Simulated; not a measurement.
Single points on C₇H₉CoGeO₄⁺, that is Co(GeMe3)(CO)4 with one electron fewer.

```yaml
crystal:
  periodic: [false, false, false]
  atoms:
    - {symbol: Co, position_ang: [0.001929, -0.001170, -1.742136]}
    - {symbol: Ge, position_ang: [-0.001031, 0.000502, 0.716066]}
    - {symbol: C, position_ang: [0.805150, 1.664742, 1.362548]}
    - {symbol: C, position_ang: [-1.846407, -0.132229, 1.359890]}
    - {symbol: C, position_ang: [1.035802, -1.529575, 1.365283]}
    - {symbol: H, position_ang: [0.809806, 1.657926, 2.464979]}
    - {symbol: H, position_ang: [0.230819, 2.538676, 1.021754]}
    - {symbol: H, position_ang: [1.842555, 1.762155, 1.010228]}
    - {symbol: H, position_ang: [-2.449010, 0.716536, 1.004524]}
    - {symbol: H, position_ang: [-2.315286, -1.067447, 1.020320]}
    - {symbol: H, position_ang: [-1.844844, -0.122321, 2.462301]}
    - {symbol: H, position_ang: [0.603188, -2.476901, 1.011411]}
    - {symbol: H, position_ang: [2.080872, -1.468392, 1.027839]}
    - {symbol: H, position_ang: [1.024109, -1.530421, 2.467689]}
    - {symbol: C, position_ang: [0.001766, -0.001663, -3.519105]}
    - {symbol: O, position_ang: [0.001307, -0.001923, -4.666552]}
    - {symbol: C, position_ang: [1.748510, 0.111337, -1.477006]}
    - {symbol: O, position_ang: [2.886479, 0.184038, -1.310320]}
    - {symbol: C, position_ang: [-0.968398, 1.455684, -1.478633]}
    - {symbol: O, position_ang: [-1.599711, 2.405509, -1.313159]}
    - {symbol: C, position_ang: [-0.772104, -1.570928, -1.477238]}
    - {symbol: O, position_ang: [-1.275500, -2.594132, -1.310713]}
basis:
  gaussian: {orbitals: def2-TZVP, fitting: {mean_field: def2-universal-jkfit}, initial_orbitals: start.molden}
total_charge: 1
magnetization: {spin_polarized: true, initial_magnetization: 1}
hamiltonian: {xc: {name: wB97X-V}}
scf: {omitted_lower_state_checks: [starts]}
output: {orbitals: {seedname: orbitals}}
```

The file start.molden holds the orbitals of an earlier run on this structure, at another level or in another basis.

```sh
$ dft run in.yaml --threads 2 --pin off --events-out ev --progress --plain --max-ram 22528MiB --backend cuda --devices 0, --max-vram 18GiB
```

Shortened log:

```
Functional definition: wB97X-V
1525 factors; integrals over basis functions are off by at most 8.8e-1 eV
1525 factors; integrals over basis functions are off by at most 4.4e-7 eV
mean field evaluation 1: about -109726.0054 eV, gradient 1.0e1 eV
mean field evaluation 2: about -109726.1639 eV, gradient 3.2e-1 eV
mean field evaluation 4: about -109726.1875 eV, gradient 1.1e-2 eV
mean field evaluation 8: about -109726.1878 eV, gradient 1.2e-2 eV
mean field evaluation 16: about -109726.1879 eV, gradient 2.8e-5 eV
mean field -109726.18793038 eV, -4032.3630313600 hartree, gradient 4.6e-6 eV, S^2 0.769543; 0 other end points of the search recorded, 0 dependent functions left out
reference -109726.18792777 eV, -4032.3630312640 hartree; 71, 70 occupied and 417, 418 virtual orbitals, 1525 factors
Total energy: -109726.18792777 eV, -4032.3630312640 hartree
Checks for a lower state left out: starts
```

It took 26 s on 2 threads of AMD EPYC 7R13 on a shared host and a share (18 GiB) of an NVIDIA H100 80GB HBM3, peak host memory 1.4 GiB.

First input, but with `hamiltonian: {xc: hse06, dispersion: d4}` (abridged; 6.5 s):

```
Functional definition: HSE06
mean field -109708.04738035 eV, -4031.6963784426 hartree, gradient 5.0e-6 eV, S^2 0.776571
Total energy: -109708.66520805 eV, -4031.7190831916 hartree
Checks for a lower state left out: starts
```

As the first input, with `hamiltonian: {xc: pbe, dispersion: d4}` (abridged; 6 s):

```
Functional definition: PBE
mean field evaluation 16: about -109709.1866 eV, gradient 7.5e-6 eV
mean field -109709.18660164 eV, -4031.7382440526 hartree, gradient 7.5e-6 eV, S^2 0.755963
Total energy: -109709.93299362 eV, -4031.7656734519 hartree
Checks for a lower state left out: starts
```

First input, but with `hamiltonian: {xc: r2scan, dispersion: d4}` (abridged; 10 s):

```
Functional definition: r2SCAN
mean field evaluation 16: about -109732.8194 eV, gradient 5.7e-5 eV
mean field -109732.81942951 eV, -4032.6067344580 hartree, gradient 2.9e-6 eV, S^2 0.766936
Total energy: -109733.02787389 eV, -4032.6143946476 hartree
Checks for a lower state left out: starts
```

The first input with `gaussian: {orbitals: def2-TZVP, fitting: {mean_field: def2-universal-jkfit}}`, `hamiltonian: {xc: pbe0, dispersion: d4}` (abridged; 6.5 s):

```
Functional definition: PBE0
mean field evaluation 16: about -109708.9397 eV, gradient 3.7e-3 eV
mean field -109708.93970499 eV, -4031.7291707683 hartree, gradient 7.0e-6 eV, S^2 0.776400
Total energy: -109709.59342057 eV, -4031.7531943726 hartree
Checks for a lower state left out: starts
```

First input, but with `hamiltonian: {xc: {name: B2PLYP}}` and without the key `output` (abridged; 17 s):

```
Functional definition: B2PLYP
mean field evaluation 16: about -109685.3448 eV, gradient 1.8e-4 eV
mean field -109685.34483980 eV, -4030.8620754656 hartree, gradient 1.1e-9 eV, S^2 0.902241
25 core orbitals not correlated: weight in the atoms' cores, before any rotation towards them, 1.000 or more for the frozen orbitals, at most 0.000 for the correlated occupied ones
second order -108.18980811 eV of doubles, -0.00000000 eV of singles
Total energy: -109714.55632003 eV, -4031.9355775637 hartree
Checks for a lower state left out: starts
```

Geometry: r2SCAN-D4/def2-SVP, that of the neutral singlet.

HSE06 is defined as in plane-wave codes, on full-range PBE exchange. Correlated methods freeze 25 core orbitals; core or outer-core shells of Co, Ge are correlated, in sets that lack core-valence functions. Single mean-field runs in def2-TZVP are fitted with def2-universal-jkfit. At B2PLYP/def2-TZVP the charge 1 doublet is spin-contaminated (final ⟨S²⟩ up to 0.90, 0.75 for a pure state).
